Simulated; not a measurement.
All-electron atom: U V in [Rn] 5f2.

All-electron calculation, Dirac Kohn-Sham, PBEsol, spin-unpolarised, spherical densities, finite nucleus; open shells fill j = l - 1/2 first; Fermi nuclear charge, rms radius 5.8571 fm. Program: a radial shooting solver on a logarithmic mesh with Libxc functionals.

Energy parts (Ry):
part                        energy
total                  -56110.9399
kinetic                 68602.5537
electron-nucleus      -144464.4614
Hartree                 20691.4412
exchange-correlation     -940.4733

Orbitals (lengths in bohr, moments of r in powers of bohr):
| orbital | occ. | eigenvalue (Ry) | <r^4> | small-component weight |
|---|---|---|---|---|
| 1s1/2 | 2 | -8499.884 | 1.965e-07 | 1.27e-01 |
| 2s1/2 | 2 | -1589.935 | 0.00002666 | 3.00e-02 |
| 2p1/2 | 2 | -1535.027 | 0.00001521 | 3.02e-02 |
| 2p3/2 | 4 | -1253.921 | 0.00002873 | 2.55e-02 |
| 3s1/2 | 2 | -403.4686 | 0.0009482 | 1.03e-02 |
| 3p1/2 | 2 | -378.1051 | 0.0008027 | 1.03e-02 |
| 3p3/2 | 4 | -313.3470 | 0.001275 | 8.89e-03 |
| 3d3/2 | 4 | -272.5001 | 0.0008074 | 8.78e-03 |
| 3d5/2 | 6 | -259.3521 | 0.0009220 | 8.44e-03 |
| 4s1/2 | 2 | -104.8657 | 0.01927 | 3.73e-03 |
| 4p1/2 | 2 | -93.36729 | 0.01959 | 3.64e-03 |
| 4p3/2 | 4 | -76.47639 | 0.02988 | 3.11e-03 |
| 4d3/2 | 4 | -57.97924 | 0.03139 | 2.90e-03 |
| 4d5/2 | 6 | -54.87088 | 0.03528 | 2.77e-03 |
| 4f5/2 | 6 | -30.56040 | 0.03774 | 2.43e-03 |
| 4f7/2 | 8 | -29.75050 | 0.03995 | 2.38e-03 |
| 5s1/2 | 2 | -25.47731 | 0.3484 | 1.20e-03 |
| 5p1/2 | 2 | -20.99740 | 0.4182 | 1.11e-03 |
| 5p3/2 | 4 | -16.98681 | 0.6424 | 9.28e-04 |
| 5d3/2 | 4 | -10.38423 | 1.087 | 7.37e-04 |
| 5d5/2 | 6 | -9.78626 | 1.234 | 6.98e-04 |
| 5f5/2 | 2 | -2.94129 | 7.868 | 3.36e-04 |
| 5f7/2 | 0 | -2.86974 | 8.515 | 3.24e-04 |
| 6s1/2 | 2 | -6.15483 | 7.639 | 3.06e-04 |
| 6p1/2 | 2 | -4.80975 | 11.48 | 2.52e-04 |
| 6p3/2 | 4 | -4.08146 | 17.99 | 2.03e-04 |

The highest occupied level is 5f5/2 at -40.018 eV. Summed over all electrons, <r^2> = 47.28 bohr^2, which gives a Langevin (diamagnetic) susceptibility term of -37.4 x 10^-6 cm^3/mol. The electron density at the nucleus is 6.126e+06 e/bohr^3.

The run behind this took 0.18 s of wall time on one thread (processor not recorded).
